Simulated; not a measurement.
# Match the barriers

Saddle point of CH₈BNO₂, closed shell (BH₃O₂ ([OH][BH][OH]) + CH₅N ([CH3][NH2]) → CH₆BNO₂ ([CH3][NH][B]([OH])[OH]) + H₂; bonds formed: H2–H5; dative contacts that become bonds: B1–N6; bonds broken: B1–H2, H5–N6), PBE0-D4/def2-TZVP structure:

```
13
angstrom
B -0.2104 -0.7224 0.6043
H 0.3790 -1.7387 -0.3718
O 0.2157 -1.0437 1.8836
O -1.5829 -0.6964 0.3581
H 0.8862 -0.8243 -0.4569
N 0.7287 0.3816 0.0059
C 0.2081 1.3693 -0.9157
H -0.3877 -1.6583 2.3055
H -1.8212 -0.6785 -0.5685
H 1.3808 0.7436 0.6894
H -0.5095 2.0460 -0.4433
H 1.0171 1.9584 -1.3510
H -0.3039 0.8636 -1.7397
```

Basis: def2-TZVPP, with def2-QZVPP for the basis limit; cores frozen in the correlated methods. Extrapolation: Hartree–Fock as exp(−7.88 √X), correlation as X^−2.97. Four methods, as single points on the PBE0-D4 structures, gave these electronic barriers from the start structure: 1.461, 1.565, 1.869, 2.169 eV.

Q: The methods were, in alphabetical order, BHLYP-D4, HF, PBE-D4, r2SCAN-D4. Which gave which? (Judge from chemistry; the calculation decides.)

A: The calculation gives: PBE-D4 1.461; r2SCAN-D4 1.565; BHLYP-D4 1.869; HF 2.169 eV. For comparison, CCSD(T) at an estimated basis limit (MP2 extrapolated from triple and quadruple zeta, plus CCSD(T) − MP2 in triple zeta) gives 1.829 eV.

T1 diagnostic: at most 0.012.

The step is the kind of exchange with an N–H group that builds nitride films in atomic layer and chemical vapour deposition.

Labels in which every atom is bracketed show which atoms are joined, not bond orders.

For scale, one of the runs: CCSD(T)/def2-TZVPP, 267 basis functions, launched by `dft run in.yaml --threads 8 --pin off --events-out ev --progress --plain --max-ram 19148MiB`. The run took 100 s on 8 CPU threads of a Oxide Virtual Turin-like (shared host), with 7.3 GiB of host memory at its peak.
